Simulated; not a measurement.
Reaction (atomization): `[SiH3]CC([SiH3])Cl` → 2 C• + Cl• + 9 H• + 2 Si•

Computed with an electronic-structure code on PBE0-D4/def2-TZVP structures; ΔE is electronic, products minus reactants. CCSD(T)/CBS adds triple-zeta CCSD(T) − MP2 to the extrapolated MP2 energy (def2 sets, frozen cores). This one scheme is used for every species, atoms too. No spin–orbit coupling; open shells (•) take unrestricted orbitals. Spin–orbit coupling would lower the free atoms: a little for C, Cl, Si. One conformer a species, not always the lowest.

| species | CCSD(T)/CBS(def2) energy (Eh) |
| --- | --- |
| `[SiH3]CC([SiH3])Cl` | -1119.44778 |
| C• | -37.79194 |
| Cl• | -459.70966 |
| H• | -0.50000 |
| Si• | -288.94402 |

**Question.** Work out ΔE.

**Answer.** ΔE = 9 × (-0.50000) + 2 × (-37.79194) + 2 × (-288.94402) + (-459.70966) − (-1119.44778) = 1.76620 Eh = +4637.2 kJ/mol.

Largest T1 diagnostic among the species: 0.012.

In def2-TZVPP, CCSD(T) changes the Hartree–Fock value by +1024.6 kJ/mol (the triples alone add +53.1 kJ/mol) and MP2 changes it by +1038.2 kJ/mol; breaking electron pairs costs correlation energy, which Hartree–Fock lacks. The D4 term adds +59.1 kJ/mol with B3LYP and +31.3 kJ/mol with PBE0; it sums over pairs of atoms, weighted by their polarisabilities, and B3LYP, whose exchange is more repulsive, gets the larger term.

B3LYP here is the variant with VWN-RPA as its local correlation; programs differ in this.

For atomizations the MP2-based limit and the directly extrapolated one differ by several kJ/mol either way, and by 10 to 25 for some Ge, Se and Sn compounds, so smaller differences from it don't rank the levels.

Wall times of runs on species here (14 atoms): PBE0-D4/def2-TZVPP single point, 1.8 s; CCSD(T)/def2-TZVPP single point, 3.8 s; PBE0-D4/def2-TZVP relaxation, 20 s. They ran on one NVIDIA H100 GPU, with 2 threads of AMD EPYC 7R13. The hosts and some GPUs were shared with other jobs. The program was a development build.
